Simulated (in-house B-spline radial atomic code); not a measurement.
**PBE hybrid excitations of the francium ion Fr⁷⁺**

Method: PBE hybrid with 0.5 exact exchange. Computed with an all-electron radial atomic-structure program (B-spline basis): linear response of the closed shell [Xe] 4f14 5d10 6s2 with the functional's adiabatic kernel; scalar-relativistic (spin-free one-electron X2C), finite nucleus, no spin-orbit coupling, no double excitations, S, P, D and F terms only; shells from n = 4 respond. Only terms of natural parity with L up to 3 were computed.

Spin-orbit coupling is strong here, so these LS terms don't match observed levels.

Command:
```bash
python run_td.py task.json out
```
Settings (radii: box in bohr, nucleus in fm):
```
Z                        87
electrons                80
configuration            [Xe] 4f14 5d10 6s2
hamiltonian              x2c
method                   pbeh
box_radius               12.81
exact_exchange_fraction  0.5
rms_radius               5.6951
intervals                69
```

Time taken, with all properties: 6.7 s on 1 thread of Arm Neoverse N1, on a shared host.

The lowest states, in the order of their Tamm-Dancoff energies; the method's threshold (minus the highest occupied level) is 104.80 eV. Labels give the largest channel, * marks a mixed state, and oscillator strengths are full-response dipole values. Semilocal kernels can invert the small singlet-triplet splittings of Rydberg terms. Energies in eV:

```tsv
state	full response	Tamm-Dancoff	oscillator strength
6s → 6p 3P	18.604	18.759	-
6s → 6p 1P	?	?	?
6s → 5f 3F	37.49	37.57	-
6s → 5f 1F	38.95	38.98	-
6s → 6d 3D	?	?	-
6s → 6d 1D	45.09	45.12	-
6s → 7s 3S	50.25	50.26	-
6s → 7s 1S	51.20	51.25	-
5d → 6p 3P	57.42	57.47	-
5d → 6p 3F	57.97	58.03	-
6s → 7p 3P	58.62	58.62	-
5d → 6p 1F	58.62	58.64	-
6s → 7p 1P	58.87	58.90	0.328
5d → 6p 1P	59.72	59.82	1.01
6s → 6f 3F	66.48	66.49	-
6s → 6f 1F	66.59	66.59	-
```

Q: Where does 6s → 6d 3D lie?

A: At 44.00 eV in full response, 44.02 eV in Tamm-Dancoff.

Q: Where does 6s → 6p 1P lie?

A: At 22.725 eV in full response, 23.214 eV in Tamm-Dancoff, oscillator strength 1.79.

Q: How large is the singlet-triplet splitting of 6s → 6p (P terms) in Tamm-Dancoff?

A: 4.45 eV, from the unrounded values.

Q: What polarisabilities and dispersion coefficient does the method give?

A: Dipole 4.014 bohr³, quadrupole 5.719 bohr⁵, C6 16.87 hartree·bohr⁶ for two such species.
